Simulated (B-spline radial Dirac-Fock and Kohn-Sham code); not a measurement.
## Binding energies of Am⁷⁸⁺

System: the Am⁷⁸⁺ ion in the configuration [Ne] 3s2 3p5; nuclear rms radius 5.9048 fm (A = 243).

Input of the calculation (task.json; shells as n, l, electrons):

```json
{"items": [{
  "Z": 95,
  "q": 78,
  "cfg": [[1, 0, 2], [2, 0, 2], [2, 1, 6], [3, 0, 2], [3, 1, 5]],
  "A": 243,
  "rrms": 5.9048,
  "do": ["binding"]
}]}
```

Command: `python xray_run.py task.json out`

Method: Dirac-Fock energy differences between relaxed states, corrected for Breit and QED terms. Computed with a radial atomic solver. No correlation. Energies are counted from the vacuum level. Not every subshell is listed.

All terms are in eV, carry their sign (relaxation lowers the binding energy) and add up to the binding energy; ⟨r⟩ is the mean radius of the orbital in the initial state.

```csv
subshell,−ε (Koopmans),relaxation,Breit,self-energy,vacuum polarisation,binding energy,⟨r⟩ (bohr)
1s,133065.9,-40.76,-536.08,-390.20,102.03,132200.9,0.013
2s,30898.4,-8.67,-67.12,-66.68,16.85,30772.8,0.053
2p1/2,30108.0,-12.09,-108.51,-7.40,2.28,29982.3,0.043
3s,12209.3,-1.05,-16.41,-17.80,4.48,12178.5,0.132
3p,11085.2,-1.10,-17.69,-2.46,0.16,11064.1,0.139
```

For the deepest level, K (1s), the Breit terms make up -0.406 % of the binding energy, QED -0.218 % and orbital relaxation -0.031 %.

Going to the tabulated ground configuration of the next ion removes an electron from M2,3 (3p), computed at 11064.1 eV. NIST lists 10650 ± 120 eV as the ionisation energy of this species (theoretical), -414.14 eV from the computed value. Where a p, d or f shell is open in either ion the computed value averages over both j values and all terms, while the table refers to the lowest levels; that difference holds spin-orbit splitting (largest in heavy or highly charged ions), term energies where several electrons share open shells, and correlation, and it can reach 10 % or more.
